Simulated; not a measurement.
Reactions of `C[O][SnH]([F])[O][SiH3]`.

Gas-phase electronic energies from the program, PBE0-D4/def2-TZVP geometries. CCSD(T)/CBS is the MP2 limit (def2-TZVPP, def2-QZVPP) plus CCSD(T) − MP2 in def2-TZVPP, frozen cores. This one scheme is used for every species. Functionals use def2-TZVPP. No spin–orbit coupling; open shells (•) take unrestricted orbitals. Elements past krypton have def2 core potentials. For Sn outer-core shells are correlated without core-valence functions, which leaves a few kJ/mol of doubt a bond. One conformer a species, not always the lowest. Close contacts that the SMILES don't draw, and that count in the energies: Cl···Al 2.70 Å in `[NH2][AlH][CH2]Cl`; Cl···Al 2.55 Å in `C[O][AlH][CH2]Cl`.

```tsv
reaction	B2PLYP (eV)	CCSD(T)/CBS(def2) (eV)
`C[O][SnH]([F])[O][SiH3]` + HCl → `C[O][SnH]([F])[Cl]` + `O[SiH3]`	-0.50	-0.44
`C[O][SnH]([F])[O][SiH3]` + H–F → `[F][SnH]([F])[O][SiH3]` + CH₃OH	-0.34	-0.23
`C[O][SnH]([F])[O][SiH3]` + NH₃ → `[NH2][SnH]([F])[O][SiH3]` + CH₃OH	0.22	0.24
`C[O][SnH]([F])[O][SiH3]` + CH₃NH₂ → `C[NH][SnH]([F])[O]C` + `O[SiH3]`	0.48	0.47
`C[O][SnH]([F])[O][SiH3]` + `[NH2][AlH][CH2]Cl` → `[NH2][SnH]([F])[O][SiH3]` + `C[O][AlH][CH2]Cl`	-0.25	-0.22
`C[O][SnH]([F])[O][SiH3]` + CH₃OH → `C[O][SnH]([F])[O]C` + `O[SiH3]`	0.21	0.24
`C[O][SnH]([F])[O][SiH3]` → CH₃OH + `[F][Sn][O][SiH3]`	-0.48	-0.23
`C[O][SnH]([F])[O][SiH3]` → `C[O][Sn][F]` + `O[SiH3]`	-0.32	-0.05
`C[O][SnH]([F])[O][SiH3]` → `C[O]`• + `[F][SnH][O][SiH3]`•	3.36	3.77
`C[O][SnH]([F])[O][SiH3]` + HCl → `C[O][SnH]([Cl])[O][SiH3]` + H–F	-0.30	-0.39
```

Largest T1 diagnostic: 0.019, for `C[O]`•.

Wall-clock times of runs on species here (2 to 14 atoms): PBE0-D4/def2-TZVPP single point (19 runs), 0.15 to 8 s each on 2 to 4 threads, plus one NVIDIA H100 GPU for 4 of the runs; PBE0-D4/def2-TZVP relaxation (19 runs), 0.65 s to 3 min each on 2 to 4 threads, plus one NVIDIA H100 GPU for 5 of the runs. They ran on various AMD EPYC, Arm Neoverse and Intel Xeon processors (where recorded). Some hosts and some GPUs were shared, so the times are rough. The program was a development build.
